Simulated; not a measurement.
La3+, 54 electrons, occupied as [Xe].

All-electron calculation, Dirac Kohn-Sham, BLYP, spin-unpolarised, spherical densities, finite nucleus; Fermi nuclear charge, rms radius 4.855 fm. Program: a radial shooting solver on a logarithmic mesh with Libxc functionals.

Energy parts (hartree):
| part | energy |
|---|---|
| total | -8496.5558 |
| kinetic | 9092.4386 |
| electron-nucleus | -20623.8682 |
| Hartree | 3238.8785 |
| exchange-correlation | -204.0046 |

Orbitals (lengths in bohr, moments of r in powers of bohr; <r^-3> diverges for s and p1/2):
| orbital | occ. | eigenvalue (hartree) | <r^-3> | <r> |
|---|---|---|---|---|
| 1s1/2 | 2 | -1423.817 | - | 0.02507 |
| 2s1/2 | 2 | -227.2937 | - | 0.1070 |
| 2p1/2 | 2 | -214.4365 | - | 0.08990 |
| 2p3/2 | 4 | -199.2481 | 6684 | 0.09600 |
| 3s1/2 | 2 | -49.27868 | - | 0.2849 |
| 3p1/2 | 2 | -43.85459 | - | 0.2747 |
| 3p3/2 | 4 | -40.89506 | 1336 | 0.2867 |
| 3d3/2 | 4 | -31.38541 | 218.1 | 0.2577 |
| 3d5/2 | 6 | -30.75211 | 199.0 | 0.2615 |
| 4s1/2 | 2 | -10.62352 | - | 0.6541 |
| 4p1/2 | 2 | -8.62761 | - | 0.6745 |
| 4p3/2 | 4 | -7.99652 | 285.8 | 0.7015 |
| 4d3/2 | 4 | -4.72334 | 38.48 | 0.7618 |
| 4d5/2 | 6 | -4.61377 | 34.81 | 0.7714 |
| 5s1/2 | 2 | -2.25658 | - | 1.540 |
| 5p1/2 | 2 | -1.70312 | - | 1.711 |
| 5p3/2 | 4 | -1.60534 | 44.15 | 1.782 |

The highest occupied level is 5p3/2 at -43.684 eV. For comparison, the ionisation energy in NIST's Atomic Spectra Database is 50.0 eV (semi-empirical). In exact Kohn-Sham theory the highest level is minus the ionisation energy, but local and semilocal functionals leave it too shallow, through self-interaction and a potential that decays too fast; potentials with the right tail come closer. The density falls to 0.001 e/bohr^3 at r = 3.52 bohr. Summed over all electrons, <r^2> = 38.92 bohr^2, which gives a Langevin (diamagnetic) susceptibility term of -30.8 x 10^-6 cm^3/mol.

Run time: the calculation behind this took 0.16 s on one thread (processor not recorded).
